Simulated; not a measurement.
Reaction (ligand exchange at the Si–N bond): `C/C(O)=N\[SiH3]` + `CCO` → `CCO[SiH3]` + `CC(=N)O`

Gas-phase electronic energies from the program, PBE0-D4/def2-TZVP geometries. CBS: MP2 limit from def2 TZ/QZ plus the TZ coupled-cluster correction, frozen cores. Functionals use def2-TZVPP. B3LYP here is the variant with VWN-RPA as its local correlation; programs differ in this. Each species was taken in one conformer, which may not be the lowest.

```
             level  ΔE (kJ/mol)  difference from CCSD(T)/CBS
           PBE0-D4        -37.1                          7.2
          B3LYP-D4        -41.9                          2.4
           ωB97X-V        -43.8                          0.5
               PBE        -36.2                          8.1
             B3LYP        -44.1                          0.2
     HF/def2-TZVPP        -52.9                         -8.6
    MP2/def2-TZVPP        -43.6                          0.7
   CCSD/def2-TZVPP        -47.1                         -2.8
SCS-MP2/def2-QZVPP        -46.6                         -2.3
     MP2/CBS(def2)        -42.7                          1.6
       CCSD(T)/CBS        -44.3                            0
```

Largest T1 diagnostic among the species: 0.013.

In def2-TZVPP, CCSD(T) changes the Hartree–Fock value by +7.7 kJ/mol (the triples alone add +1.9 kJ/mol) and MP2 changes it by +9.3 kJ/mol.

CCSD(T)/CBS has its own doubt, a few kJ/mol and more with outer-core shells, so smaller differences from it don't rank the levels.

Wall times of runs on species here (9 to 12 atoms): PBE0-D4/def2-TZVPP single point (4 runs), 2.2 to 3.1 s each; wB97X-V/def2-TZVPP single point (4 runs), 5.5 to 8 s each; PBE0-D4/def2-TZVP relaxation (4 runs), 14 s to 2.1 min each; PBE0-D4/def2-TZVP vibrational analysis (3 runs), 63 s to 2 min each. They ran on 2 to 4 threads of Arm Neoverse V1 (where recorded). Some hosts were shared, so the times are rough. The program was a development build.
